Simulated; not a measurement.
Reactions of CH₆InN, SMILES `N[CH2][InH2]`.

Computed with an electronic-structure code on PBE0-D4/def2-TZVP structures; ΔE is electronic, products minus reactants. CCSD(T)/CBS adds triple-zeta CCSD(T) − MP2 to the extrapolated MP2 energy (def2 sets, frozen cores). This one scheme is used for every species. Functionals use def2-TZVPP. def2 core potentials past Kr. For In, Sn outer-core shells are correlated without core-valence functions, which leaves a few kJ/mol of doubt a bond. Scalar relativity is left out up to krypton. One conformer a species, not always the lowest. Close contacts that the SMILES don't draw, and that count in the energies: In···N 2.39 Å in `N[SiH2][NH][InH2]`; In···O 2.48 Å in `OC[CH2][InH2]`.

```json
{"reaction": "`N[CH2][InH2]` + tert-butylamine → `CC(C)(C)[NH][InH2]` + CH₃NH₂", "MP2/CBS(def2) (kJ/mol)": "-66", "PBE0-D4 (kJ/mol)": "-53", "PBE-D4 (kJ/mol)": "-56", "CCSD(T)/CBS(def2) (kJ/mol)": "-63"}
{"reaction": "`N[CH2][InH2]` + `C=CS[SiH2]N` → `N[CH2][InH][NH2]` + `C=CS[SiH3]`", "MP2/CBS(def2) (kJ/mol)": "35", "PBE0-D4 (kJ/mol)": "43", "PBE-D4 (kJ/mol)": "33", "CCSD(T)/CBS(def2) (kJ/mol)": "35"}
{"reaction": "`N[CH2][InH2]` + `CBS` → `CBSCN` + `[InH3]`", "MP2/CBS(def2) (kJ/mol)": "4", "PBE0-D4 (kJ/mol)": "-9", "PBE-D4 (kJ/mol)": "-10", "CCSD(T)/CBS(def2) (kJ/mol)": "2"}
{"reaction": "`N[CH2][InH2]` + `C#C[SiH2]F` → `C#[C][InH2]` + `NC[SiH2]F`", "MP2/CBS(def2) (kJ/mol)": "-17", "PBE0-D4 (kJ/mol)": "-21", "PBE-D4 (kJ/mol)": "-17", "CCSD(T)/CBS(def2) (kJ/mol)": "-20"}
{"reaction": "`N[CH2][InH2]` + `[SiH3]N[SiH3]` → `[SiH3][N]([SiH3])[InH2]` + CH₃NH₂", "MP2/CBS(def2) (kJ/mol)": "-87", "PBE0-D4 (kJ/mol)": "-73", "PBE-D4 (kJ/mol)": "-73", "CCSD(T)/CBS(def2) (kJ/mol)": "-85"}
{"reaction": "`N[CH2][InH2]` + `[F][Zn][O][SiH3]` → `[SiH3][O][InH2]` + `N[CH2][Zn][F]`", "MP2/CBS(def2) (kJ/mol)": "-25", "PBE0-D4 (kJ/mol)": "-29", "PBE-D4 (kJ/mol)": "-38", "CCSD(T)/CBS(def2) (kJ/mol)": "-24"}
{"reaction": "`N[CH2][InH2]` + `N[SiH2]N` → `N[SiH2][NH][InH2]` + CH₃NH₂", "MP2/CBS(def2) (kJ/mol)": "-99", "PBE0-D4 (kJ/mol)": "-85", "PBE-D4 (kJ/mol)": "-81", "CCSD(T)/CBS(def2) (kJ/mol)": "-98"}
{"reaction": "`N[CH2][InH2]` + `OC[CH2][SnH3]` → `OC[CH2][InH2]` + `N[CH2][SnH3]`", "MP2/CBS(def2) (kJ/mol)": "-29", "PBE0-D4 (kJ/mol)": "-23", "PBE-D4 (kJ/mol)": "-24", "CCSD(T)/CBS(def2) (kJ/mol)": "-29"}
{"reaction": "`N[CH2][InH2]` + `[SnH4]` → `N[CH2][SnH3]` + `[InH3]`", "MP2/CBS(def2) (kJ/mol)": "-3", "PBE0-D4 (kJ/mol)": "-3", "PBE-D4 (kJ/mol)": "-2", "CCSD(T)/CBS(def2) (kJ/mol)": "-3"}
{"reaction": "`N[CH2][InH2]` + `COBF` → `FB[O][InH2]` + `CCN`", "MP2/CBS(def2) (kJ/mol)": "-168", "PBE0-D4 (kJ/mol)": "-151", "PBE-D4 (kJ/mol)": "-151", "CCSD(T)/CBS(def2) (kJ/mol)": "-164"}
```

Largest T1 diagnostic: 0.017, for `[F][Zn][O][SiH3]`.

Wall-clock times of runs on species here (4 to 18 atoms): PBE-D4/def2-TZVPP single point (27 runs), 0.71 to 5.5 s each on 2 to 4 threads, plus one NVIDIA H100 GPU for one of the runs; PBE0-D4/def2-TZVPP single point (27 runs), 0.6 to 6.5 s each on 2 to 4 threads, plus one NVIDIA H100 GPU for one of the runs; PBE0-D4/def2-TZVP relaxation (27 runs), 2.6 s to 1.8 min each on 2 to 4 threads, plus one NVIDIA H100 GPU for one of the runs; CCSD(T)/def2-TZVPP single point (25 runs), 3.8 s to 13 min each on 2 to 4 threads, plus one NVIDIA H100 GPU for 4 of the runs; PBE0-D4/def2-TZVP vibrational analysis (21 runs), 22 s to 5.1 min each on 2 to 4 threads. They ran on various AMD EPYC and Arm Neoverse processors (where recorded). Some hosts and some GPUs were shared, and the program was a development build.
